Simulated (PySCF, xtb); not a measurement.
Sb(Me)(TeH)2 (CH₅SbTe₂), SMILES [CH3][Sb]([TeH])[TeH].

Harmonic wavenumbers (cm⁻¹) from GFN2-xTB (xtb) at its own minimum, in rising order: 27, 75, 82, 125, 127, 145, 195, 210, 501, 522, 537, 765, 773, 1299, 1480, 1484, 1917, 1927, 3023, 3037, 3040.

Question: What does PBE-D3(BJ)/def2-SVP (PySCF) give at its own minimum? (Estimate from the structure and the level; the computed values follow.)

Answer: 52, 83, 108, 132, 145, 146, 173, 179, 487, 505, 515, 749, 764, 1165, 1377, 1387, 2054, 2055, 2989, 3110, 3112. Paired by order, the mean absolute difference is 47 cm⁻¹ and the zero-point energies are 30.4 and 30.4 kcal/mol.
